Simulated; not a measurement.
## Reading a saddle point

A first-order saddle point of CH7FGe, closed shell, PBE0-D4/def2-TZVP, with one imaginary mode of 1131i cm⁻¹:

| atom | x (Å) | y (Å) | z (Å) |
| --- | --- | --- | --- |
| Ge1 | -0.4545 | 0.0549 | -0.5847 |
| H2 | -0.5099 | 1.8326 | -0.0408 |
| H3 | -0.2413 | -0.4271 | -2.0244 |
| H4 | -1.9900 | 0.2162 | -0.4055 |
| C5 | 0.2801 | -0.9946 | 0.8634 |
| H6 | 0.3713 | 1.7728 | -0.3528 |
| F7 | 1.3027 | 1.1299 | -0.8742 |
| H8 | -0.2248 | -1.9620 | 0.8988 |
| H9 | 0.1191 | -0.4841 | 1.8133 |
| H10 | 1.3474 | -1.1384 | 0.7068 |

Computed with an electronic-structure code (basis: def2-TZVPP and def2-QZVPP); correlated methods freeze the cores. Filled d shells of the heavier atoms are correlated. The def2 sets are not built for correlating such inner shells, so the correlated values are less sure here. Extrapolation: Hartree–Fock as exp(−7.88 √X), correlation as X^−2.97.

Question: Which contacts change along the imaginary mode, and what lies on either side? (Judge from chemistry; the calculation decides.)

Answer: The calculation gives: The step is CH₆Ge ([CH3][GeH3]) + HF → CH₅FGe ([CH3][GeH2][F]) + H₂, with the molecules in contact on both sides. Shortening one way: Ge1–F7, H2–H6; lengthening the same way: Ge1–H2, H6–F7.
| pair | one side (Å) | saddle (Å) | other side (Å) |
| --- | --- | --- | --- |
| Ge1–F7 | 3.52 | 2.08 | 1.75 |
| H2–H6 | 1.72 | 0.94 | 0.75 |
| Ge1–H2 | 1.56 | 1.86 | 3.94 |
| H6–F7 | 0.93 | 1.25 | 2.57 |

Question: Which side is lower, and how far does the saddle lie above each? (Judge from chemistry; the value comes from the calculation.)

Answer: By the calculation: The side with Ge1–F7, H2–H6 short is lower by 8.41 kcal/mol; the saddle lies 49.94 kcal/mol above it and 41.53 kcal/mol above the other (CCSD(T) at an estimated basis limit (MP2 extrapolated from triple and quadruple zeta, plus CCSD(T) − MP2 in triple zeta); electronic energies).

The T1 diagnostic stays at or below 0.013.

Labels in which every atom is bracketed show which atoms are joined, not bond orders.

For scale, one of the runs: CCSD(T)/def2-TZVPP, 208 basis functions, launched by `dft run in.yaml --threads 4 --pin off --events-out ev --progress --plain --max-ram 9574MiB`. Hardware: 4 CPU threads of an Intel Xeon, shared host. Wall time 100 s; peak host memory 2.9 GiB.
